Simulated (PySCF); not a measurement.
## Deuteron quadrupole couplings in AlMe2(S2COMe)

Species: AlMe2(S2COMe), C4H9AlOS2.
Cartesian coordinates in Å at the PBE0-D3(BJ)/def2-SVP level; atoms count from 1:
```xyz
17
C4H9AlOS2 angstrom
Al     1.1738    0.3488    0.5243
C      1.2881    0.3658    2.4769
H      0.2965    0.4554    2.9479
H      1.9041    1.2080    2.8351
H      1.7557   -0.5586    2.8565
C      2.6998    0.2753   -0.6976
H      2.3807    0.2340   -1.7512
H      3.3227   -0.6142   -0.5023
H      3.3530    1.1569   -0.5825
S     -0.5274    1.8007   -0.2737
C     -1.2983    0.3144   -0.5831
O     -2.4909    0.3695   -1.1204
C     -3.1977   -0.8281   -1.4085
S     -0.5354   -1.1644   -0.2057
H     -4.1509   -0.5137   -1.8485
H     -2.6311   -1.4470   -2.1202
H     -3.3711   -1.4032   -0.4867
```

Level: PBE0/pcSseg-1 (pcSseg-2 on Al) (PySCF, non-relativistic); Q(2H) = 0.00286 b; rigid geometry, the same for H and D, with no vibrational averaging.

**Question.** Rank these positions by the coupling χzz of a deuteron there, largest first.
A. H3 (hydrogen on carbon)
B. H16 (hydrogen on carbon)
C. H15 (hydrogen on carbon)

**Answer.** A (203 kHz), C (194 kHz), B (187 kHz).

**Question.** What are Vzz, η and χzz (234.96 MHz × Q × Vzz) at all hydrogens?

**Answer.** 
```
atom  bonded to  bond length (Å)  Vzz (au)     η  χzz (kHz)
  H3         C2            1.101    0.3020  0.05        203
  H4         C2            1.103    0.2999  0.04        202
  H5         C2            1.103    0.2999  0.04        202
  H7         C6            1.102    0.3017  0.05        203
  H8         C6            1.103    0.2998  0.04        201
  H9         C6            1.103    0.3000  0.04        202
 H15        C13            1.096    0.2883  0.09        194
 H16        C13            1.100    0.2780  0.11        187
 H17        C13            1.100    0.2779  0.11        187
```

**Question.** Give the 2H NMR doublet splittings at H16 for a magnetic field along the z, y and x axes of the gradient: 3χ/2, 3χ(1 + η)/4, 3χ(1 − η)/4.

**Answer.** With |χ| = 186.8 kHz and η = 0.106: 280, 155 and 125 kHz, to first order and without motion.

Geometry: PBE0-D3(BJ)/def2-SVP, one conformer, isolated molecule. The small basis limits the accuracy of the gradients.

Timing: the PBE0/pcSseg-1 Al:pcSseg-2 NMR shielding run behind this (17 atoms in its input) took 39 s on one thread of Arm Neoverse V2, with a peak memory of 1.2 GiB. The host was shared, so the time is rough.
